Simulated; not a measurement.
Species: Ac19+. Configuration: [Xe] 4f14 5d2. All-electron calculation, Dirac Kohn-Sham, relativistic LDA (MacDonald-Vosko exchange, VWN5 correlation), spin-unpolarised, spherical densities, finite nucleus; open shells fill j = l - 1/2 first; Fermi nuclear charge, rms radius 5.6697 fm. Program: a radial shooting solver on a logarithmic mesh with Libxc functionals.

Spin-orbit splittings of the eigenvalues, e(l+1/2) - e(l-1/2), with zeta = 2 splitting/(2l+1) and mean radii in bohr:

shell  occ.  splitting (eV)  zeta (eV)  <r> j=l-1/2  <r> j=l+1/2
2p        6            3201       2134      0.04855      0.05831
3p        6           732.6      488.4       0.1459       0.1635
3d       10           152.3      60.93       0.1412       0.1464
4p        6           189.4      126.3       0.3364       0.3717
4d       10           35.57      14.23       0.3690       0.3797
4f       14           9.136      2.610       0.3701       0.3753
5p        6           49.60      33.07       0.7099       0.7709
5d        2           8.667      3.467       0.8273       0.8447
6p        0           19.16      12.77        1.270        1.351

The run behind this took 0.14 s (wall time) on one thread (processor not recorded).
